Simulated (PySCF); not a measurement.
# Structure revision by computed shifts

A compound C₈H₁₄OSi gives the data below (simulated from a calculation) and was assigned the structure `C=C(/C=C\O/C=C/C)[SiH2]C`.

¹³C{¹H} NMR (computed): δ 211.5 (C), 153.5 (CH), 152.8 (C), 135.3 (CH2), 132.5 (CH), 43.6 (CH2), 24.1 (CH3), 5.0 (CH2).

¹H NMR (400 MHz, computed): δ 6.64 (d, 1H), 6.21 (d, 1H), 5.76 (m, 1H), 5.61 (m, 1H), 4.18 (t, 3H), 2.72 (t, 2H), 2.09 (s, 3H), 0.76 (m, 2H).

PySCF 2.14.0 with density-fitted response routines calculation with GFN2-xTB geometry and shielding tensors at PBE0/pcSseg-1 (GIAO); no solvent, single conformer, non-relativistic Hamiltonian, equivalent nuclei averaged.

δ = σ(ref) − σ, references computed at the same level: ¹H and ¹³C against TMS.

Question: Compare with the shifts computed for the proposed structure, pairing carbons in order of shift.

Answer: Atoms are numbered as in `[CH2:1]=[C:2](/[CH:3]=[CH:4]\[O:5]/[CH:6]=[CH:7]/[CH3:8])[SiH2:9][CH3:10]`. Each H is labelled by its parent atom.

```json
{"atom": "C6", "computed for proposal": "150.1", "given list": "211.5", "difference": "-61.4"}
{"atom": "C4", "computed for proposal": "149.6", "given list": "153.5", "difference": "-3.9"}
{"atom": "C2", "computed for proposal": "147.4", "given list": "152.8", "difference": "-5.4"}
{"atom": "C1", "computed for proposal": "132.0", "given list": "135.3", "difference": "-3.3"}
{"atom": "C3", "computed for proposal": "120.1", "given list": "132.5", "difference": "-12.4"}
{"atom": "C7", "computed for proposal": "111.9", "given list": "43.6", "difference": "+68.3"}
{"atom": "C8", "computed for proposal": "16.0", "given list": "24.1", "difference": "-8.1"}
{"atom": "C10", "computed for proposal": "-5.9", "given list": "5.0", "difference": "-10.9"}
```

The rms difference is 33.2 ppm and the largest +68.3 ppm at C7 (β carbon of an enol-ether or enamine type C=C). The carbon types in order of shift don't match either: CH, CH, C, CH2, CH, CH, CH3, CH3 for the proposal against C, CH, C, CH2, CH, CH2, CH3, CH2 in the data. The proposal doesn't fit.

Question: Which isomer fits?

Answer: `C=C(C)/C=C\C(=O)CC[SiH3]`.

- Carbon types of the structure: 2 × C, 2 × CH, 3 × CH2, 1 × CH3, leaving 3 H on heteroatoms.
- δC 211.5: ketone carbonyl carbon; the double bond to the heteroatom, with no lone-pair donor beside it, deshields it most.
- δC 152.8: fully substituted alkene carbon; as expected for a trigonal carbon in a double bond.
- δC 135.3: terminal =CH2 carbon; the olefinic region.
- δC 132.5: α carbon of a C=C–C=O unit; an sp2 carbon of a C=C bond.

Other isomers checked: CC#C[SiH2]OC/C=C/CC (rms 40.9 ppm); CC(C)(C)c1coc([SiH3])c1 (rms 42.3 ppm).

The data come from this structure; uniqueness wasn't tested.

Shifts are as computed. Against solution values, carbons near 30 ppm lie about +3 ppm off and those near 130 ppm about +5 ppm. Of 1309 compounds with measured shifts, 239 miss one by over three times the rms of a fit or turn the order of signals round; such compounds aren't used in these exercises. Multiplicities follow the n + 1 count of equivalent neighbours, as no J values were calculated; m marks all less simple cases, F and P coupling included.

Run times: 4 timed runs behind this (PBE0/pcSseg-1 NMR shielding; inputs of 24 atoms) took 72 s to 3.2 min of wall time each, on one thread of various Arm Neoverse and Intel Xeon processors. The hosts were shared with other jobs.
